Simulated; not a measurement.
The numbers below are computed, except where a source is named.
Kinetic energies: the exact non-interacting value of the Kohn-Sham orbitals and orbital-free approximations, in hartree. Species: Lr3+ [Rn] 5f14; Cd2+ [Kr] 4d10; Ar [Ar]; Cs [Xe] 6s1; K [Ar] 4s1. Code: a radial shooting solver on a logarithmic mesh with Libxc functionals. Model: non-relativistic Kohn-Sham, LDA (Slater exchange, Perdew-Wang correlation), spin-polarised, spherical densities, point nucleus. Every spin shell is full or empty, so the densities are truly spherical. Functionals are evaluated on that one density, not self-consistently.

functional         Lr3+     Cd2+       Ar       Cs        K
exact           33541.9  5458.19  524.967  7546.74  597.177
Thomas-Fermi      32119   5165.9   487.88   7156.4   555.37
von Weizsacker    10896   2296.7   306.08   3036.9   342.69
TF + vW           43015   7462.6   793.96    10193   898.06
TF + vW/9         33329   5421.1   521.89   7493.9   593.45
TF + vW/5         34298   5625.2   549.10   7763.8   623.91
LC94              33555   5461.9   525.68   7549.7   597.80
APBEK             33560   5464.9   526.33   7553.3   598.52
revAPBEK          33600   5474.9   528.06   7566.0   600.43
Perdew 92         33332   5421.6   521.96   7494.5   593.52
Thakkar           33260   5427.7   524.33   7499.0   596.15
Pearson           33287   5407.3   517.44   7477.6   588.70
LKT               38395   6520.7   677.16   8938.6   766.69
PG1               37316   6293.5   647.57   8637.7   733.48
DePristo-Kress    33476   5453.3   525.31   7536.5   597.39
Ernzerhof         33391   5436.7   524.83   7513.6   596.67

Run times: 5 timed runs behind this took 0.32 to 0.73 s of wall time each (median 0.47 s), on one thread (processor not recorded).
